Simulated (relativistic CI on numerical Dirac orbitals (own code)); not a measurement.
## Mt XXV: sensitivity of the levels to the model

Base calculation: Dirac-Coulomb-Breit CI, KLI orbitals optimised for each configuration, model QED (radiative potential, 1s self-energy scaled to tabulated hydrogen-like ionisation energies), unscaled Slater integrals.

Configurations in the expansion (outside the closed core [Xe] 4f14 5d10): 5f5 6s2, 5f7, 5f6 6s, 5f5 6s 6p, 5f4 6s2 6p, 5f4 6s2 5g, 5f4 6s2 7s, 5f4 6s2 8s. Double excitations out of closed p, d and f shells are left out; levels of such configurations are missing from the list, as are those of other unlisted configurations, and high levels can miss mixing partners.

Variants: (1) Breit term removed. Shifts of the energy above 5f5 6s2 4G°_5/2, in cm⁻¹, for the lowest level and the first level of each name with at least 55 % of one term (blank where a level changes its place among those of its configuration and J or its character, or is not in the variant):

| Level | Base | Δ(1) |
| --- | --- | --- |
| 5f5 6s2 4G°_5/2 | 0.0 | 0.0 |
| 5f5 6s2 2P°_1/2 | 96633.1 | +2613.0 |
| 5f5 6s2 4M°_17/2 | 100837.2 | +3744.1 |
| 5f6 6s 8F_5/2 | 115491.9 | +7132.8 |
| 5f6 6s 8F_7/2 | 126426.5 | +7408.4 |

At this charge transitions that keep the count of f electrons are usually good to a few per cent. Terms inside the open d or f shell come out 10 to 20 % too wide with unscaled integrals. Levels that differ in their count of f electrons can be misplaced by several ten thousand cm⁻¹, since the correlation energy of f electrons is missing or only estimated; rates across such gaps can be off by orders of magnitude.

Ionisation energy from one configuration of each of the two ions, the ground ones as tabulated or assumed: base 603.038 eV.

LS names give the leading component of a level, which can be under half, so a name can repeat, a term be missing and a line seem to break the LS rules.

Run times: of two timed runs behind this, the shorter needed 10 s of wall time and the longer 12 s, on one thread of Arm Neoverse N1. The hosts were shared with other jobs.
